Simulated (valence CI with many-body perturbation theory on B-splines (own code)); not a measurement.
Cf LXVII: fill in the table

Level of theory: relativistic CI+MBPT: four valence electrons over a frozen Dirac-Fock core [Ar] 3d10, a basis of 11 s, 11 p, 10 d, 8 f, 5 g, 2 h functions for each j, with the one-electron correlation potential Σ1 (screened to all orders), the two-electron term Σ2, the three-electron term Σ3, Breit, model QED; selected single and double excitations, second order for the rest, scaled by the run's own slope (own B-spline code, finite nucleus).

No measured spectrum was set against this ion. As an estimate, large intervals hold to a few tenths of a per cent, small ones and those within an open d or f shell to about a per cent. Among the levels kept, up to 570 cm⁻¹ of a level comes from second order outside the variational space, and about a tenth of that is noise between levels of different J, which matters for small intervals.

| Level | E (eV) |
| --- | --- |
| (4s^2 4p1/2^2) J=0 | 0.00 |
| (4s^2 4p1/2 4p3/2) J=1 | ? |
| (4s^2 4p1/2 4p3/2) J=2 | ? |
| (4s 4p1/2^2 4p3/2) J=2 | 601.11 |
| (4s 4p1/2^2 4p3/2) J=1 | 622.30 |
| (4s^2 4p1/2 4d3/2) J=2 | ? |
| (4s^2 4p1/2 4d3/2) J=1 | 704.65 |
| (4s^2 4p1/2 4d5/2) J=2 | 778.15 |
| (4s^2 4p1/2 4d5/2) J=3 | ? |
| (4s 4p1/2^2 4d3/2) J=1 | 843.37 |
| (4s 4p1/2^2 4d3/2) J=2 | ? |
| (4s^2 4p3/2^2) J=2 | 881.47 |
| (4s^2 4p3/2^2) J=0 | 895.12 |
| (4s 4p1/2^2 4d5/2) J=3 | 941.93 |
| (4s 4p1/2^2 4d5/2) J=2 | 954.06 |
| (4s 4p1/2 4p3/2^2) J=2 [a] | 1028.84 |
| (4s^2 4p1/2 4f5/2) J=3 | ? |
| (4s 4p1/2 4p3/2^2) J=3 | 1042.73 |
| (4s^2 4p1/2 4f5/2) J=2 | 1044.75 |
| (4s 4p1/2 4p3/2^2) J=0 | 1050.96 |

Levels are named by their leading jj configuration (3d3/2^4 stands for four electrons in 3d with j = 3/2), which in mixed levels can hold well under half, so a name can repeat and another be missing. Letters in brackets count levels of one name in rising energy.

Task: The levels stand in rising order. What does the calculation give for the missing energies?

Result: (4s^2 4p1/2 4p3/2) J=1 435.18; (4s^2 4p1/2 4p3/2) J=2 441.35; (4s^2 4p1/2 4d3/2) J=2 675.57; (4s^2 4p1/2 4d5/2) J=3 779.88; (4s 4p1/2^2 4d3/2) J=2 849.49; (4s^2 4p1/2 4f5/2) J=3 1035.06.

Timing: the run behind this needed 4.4 min on one thread of Arm Neoverse N1. The host was shared with other jobs, which can slow a run.
